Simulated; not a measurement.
PBE against PBE0 for RhH3. Each level is taken at its own relaxed geometries (where no basis is named, def2-TZVP with def2 ECPs; correlated levels with the program's default frozen cores; DFT functionals carry a dispersion term only where D3 is named).

The structure compared is the lowest at PBE0 among those that both levels reach and that pass the checks made (modes over 15 cm⁻¹, clear bonding, no singlet with degenerate open orbitals and, where defined, T1 under 0.022 for singlets or 0.03 for open shells and <S²> within 0.1 of the pure value). Its geometry at PBE0:

```xyz
4

Rh    -0.0542     0.0196     0.7237
H      1.1665    -0.0197    -0.1551
H     -0.5430     0.9973    -0.3102
H     -0.5692    -0.9973    -0.2584
```
Charge 0, spin multiplicity 1.

```
quantity                                                PBE  r2SCAN  r2SCANh  B3LYP (VWN5)   PBE0  CAM-B3LYP    MP2  PBE − PBE0
----------------------------------------------------  -----  ------  -------  ------------  -----  ---------  -----  ----------
triplet above singlet (kcal/mol)                       35.3    31.8     30.3             -   31.0          -      -        +4.3
quintet above singlet (kcal/mol)                       90.9    82.2     80.2          84.6   83.7       81.7      -        +7.2
mean Rh–H bond of the singlet (Å)                     1.518   1.506    1.502         1.516  1.505      1.509  1.488      +0.013
highest mode of the singlet (cm⁻¹)                     2277    2344     2366          2297   2352       2351   2436         -76
harmonic zero-point energy of the singlet (kcal/mol)  12.68   13.12    13.24         12.85  13.10      13.08  13.42       -0.42
```

A dash: that level gave no like point that passes the checks.

Energy differences are electronic, without zero-point terms. Open shells are unrestricted. Singlets are restricted at MP2. Singlets are unrestricted at PBE, r2SCAN, r2SCANh, PBE0, B3LYP (VWN5), CAM-B3LYP. MP2 started from a stationary point reached with r2SCANh/def2-TZVP with def2 ECPs. Only some starts were tried; other isomers or loose complexes may lie lower. Modes are matched by rank, not by symmetry. The multiplicity alone is fixed; the levels may sit in different spatial states. CCSD(T) was run as well, but none of its ends passes the checks.

PBE0 is itself an approximate functional, so these are differences between two approximations. Differences are taken before rounding.
Like structures have the same bonds, angles within 12° and torsions within 30°; open shells and d-metal species must also agree within 0.045 Å and 12 % in the top mode, and such a diatomic may not be both longer by over 0.015 Å and stiffer by over 3 % at one level, to screen out the grossest mismatches of electronic state.
Spin–orbit coupling is left out, which matters for heavy atoms.
Bonds are judged by distance (1.2 times the sum of covalent radii, 1.32 for bridging hydrogen, 1.5 where pieces are held stiffly; atoms across a flat four-ring of two O, N, S or halogen bridges, and doubly bridged s-block atoms, are not joined).
